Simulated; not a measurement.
Reactions of `BN[SiH](C)C`.

Gas-phase electronic energies from the program, PBE0-D4/def2-TZVP geometries. CBS: MP2 limit from def2 TZ/QZ plus the TZ coupled-cluster correction, frozen cores. This one scheme is used for every species, atoms too. DFT in def2-TZVPP. B3LYP here is the variant with VWN-RPA as its local correlation; programs differ in this. No spin–orbit coupling; open shells (•) take unrestricted orbitals. Spin–orbit coupling would lower the free atoms: a little for B, C, Si. For Ga outer-core shells are correlated without core-valence functions, so the limit isn't a true one: a few kJ/mol of doubt a bond, and 10 to 20 or more in all where bonds break to atoms. Scalar relativity is left out up to krypton. One conformer a species, not always the lowest.

```json
{"reaction": "`BN[SiH](C)C` → B• + 2 C• + 10 H• + N• + Si•", "B3LYP-D4 (kcal/mol)": "1338.8", "PBE-D4 (kcal/mol)": "1345.9", "CCSD(T)/CBS(def2) (kcal/mol)": "1331.9"}
{"reaction": "`BN[SiH](C)C` → `BN([SiH3])CC`", "B3LYP-D4 (kcal/mol)": "28.4", "PBE-D4 (kcal/mol)": "28.8", "CCSD(T)/CBS(def2) (kcal/mol)": "28.9"}
{"reaction": "`BN[SiH](C)C` → `BCN[SiH2]C`", "B3LYP-D4 (kcal/mol)": "53.8", "PBE-D4 (kcal/mol)": "53.4", "CCSD(T)/CBS(def2) (kcal/mol)": "54.8"}
{"reaction": "`BN[SiH](C)C` + `N#[C][GaH][F]` → `C[SiH](C)C#N` + `B[NH][GaH][F]`", "B3LYP-D4 (kcal/mol)": "-1.5", "PBE-D4 (kcal/mol)": "-2.2", "CCSD(T)/CBS(def2) (kcal/mol)": "-1.8"}
{"reaction": "`BN[SiH](C)C` + HCl → `BN[SiH](C)Cl` + CH₄", "B3LYP-D4 (kcal/mol)": "-27.8", "PBE-D4 (kcal/mol)": "-26.6", "CCSD(T)/CBS(def2) (kcal/mol)": "-27.2"}
{"reaction": "`BN[SiH](C)C` → `CCBN[SiH3]`", "B3LYP-D4 (kcal/mol)": "14.2", "PBE-D4 (kcal/mol)": "14.2", "CCSD(T)/CBS(def2) (kcal/mol)": "14.3"}
{"reaction": "`BN[SiH](C)C` + `O[SiH3]` → `C[SiH](C)O[SiH3]` + `BN`", "B3LYP-D4 (kcal/mol)": "-18.1", "PBE-D4 (kcal/mol)": "-15.9", "CCSD(T)/CBS(def2) (kcal/mol)": "-16.8"}
{"reaction": "`BN[SiH](C)C` + CH₃OH → `CO[SiH](C)C` + `BN`", "B3LYP-D4 (kcal/mol)": "-13.3", "PBE-D4 (kcal/mol)": "-12.1", "CCSD(T)/CBS(def2) (kcal/mol)": "-12.2"}
{"reaction": "`BN[SiH](C)C` → `CBN[SiH2]C`", "B3LYP-D4 (kcal/mol)": "0.4", "PBE-D4 (kcal/mol)": "0.2", "CCSD(T)/CBS(def2) (kcal/mol)": "0.8"}
{"reaction": "`BN[SiH](C)C` → `CNB(C)[SiH3]`", "B3LYP-D4 (kcal/mol)": "31.8", "PBE-D4 (kcal/mol)": "27.6", "CCSD(T)/CBS(def2) (kcal/mol)": "33.3"}
```

Largest T1 diagnostic: 0.015, for `N#[C][GaH][F]`.

Wall times of runs on species here (2 to 15 atoms): PBE-D4/def2-TZVPP single point (17 runs), 0.25 to 6.5 s each on 2 to 4 threads, plus one NVIDIA H100 GPU for one of the runs; B3LYP-D4/def2-TZVPP single point (17 runs), 0.25 to 12 s each on 2 to 4 threads, plus one NVIDIA H100 GPU for one of the runs; PBE0-D4/def2-TZVP relaxation (17 runs), 0.65 s to 2.6 min each on 2 to 4 threads, plus one NVIDIA H100 GPU for one of the runs; CCSD(T)/def2-TZVPP single point (17 runs), 0.25 s to 24 min each on 2 to 4 threads, plus one NVIDIA H100 GPU for one of the runs. They ran on various AMD EPYC, Arm Neoverse and Intel Xeon processors (where recorded). Some hosts and some GPUs were shared, so the times are rough. The program was a development build.
